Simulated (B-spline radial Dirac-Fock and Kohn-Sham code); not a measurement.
Tm: photoemission with 894 eV photons

System: the free thulium atom in the configuration [Xe] 4f13 6s2.

Input of the calculation (task.json; shells as n, l, electrons):

```json
{"items": [{
  "Z": 69,
  "q": 0,
  "cfg": [[1, 0, 2], [2, 0, 2], [2, 1, 6], [3, 0, 2], [3, 1, 6], [3, 2, 10], [4, 0, 2], [4, 1, 6], [4, 2, 10], [4, 3, 13], [5, 0, 2], [5, 1, 6], [6, 0, 2]],
  "A": 169,
  "rrms": 5.2256,
  "do": ["binding", "quiet", "photo"],
  "hv": [32.9, 40.1, 48.4, 93.1, 100.0, 109.0, 122.0, 309.0, 342.0, 663.0, 894.0, 7080.0, 7950.0, 9640.0, 14200.0, 17800.0, 27700.0, 33900.0, 35800.0, 51500.0, 52200.0, 58400.0, 101000.0, 138000.0]
}]}
```

Command: `python xray_run.py task.json out`

These are calculated numbers from a radial atomic solver; the model is the independent-particle Dirac-Slater model, thresholds from Dirac-Fock. The asymmetry parameter β is from the dipole term alone. Kinetic energies are from the vacuum level. Open shells are spread statistically over j, without multiplet splitting.

The last column is dσ/dΩ = σ/(4π) · [1 − (β/2) P₂(cos θ)] at θ = 0° from the beam of unpolarised light.

```tsv
subshell	electrons	binding (eV)	kinetic (eV)	σ (kb)	β	dσ/dΩ (kb/sr)
4s	2	474.7	419.3	47.5	1.91	0.171
4p1/2	2	385.4	508.6	48.8	1.31	1.34
4p3/2	4	338.9	555.1	130	1.30	3.59
4d3/2	4	191.8	702.2	176	1.01	6.90
4d5/2	6	183.4	710.6	?	?	?
4f5/2	5.57	6.22	887.8	137	1.01	5.39
4f7/2	7.43	4.80	889.2	175	1.02	6.84
5s	2	61.66	832.3	9.10	1.93	0.0253
5p1/2	2	35.05	858.9	7.62	1.56	0.133
5p3/2	4	29.40	864.6	17.4	1.52	0.337
6s	2	5.08	888.9	0.653	1.93	0.00176
```

Q: What are σ and β for 4d5/2?

A: σ = 261 kb, the largest of all subshells and 26 % of the total, and β = 1.11, which gives dσ/dΩ = 9.20 kb/sr.

Run: 7.0 s of CPU time on 1 thread of Neoverse-V1 (shared host), peak memory 0.45 GiB.
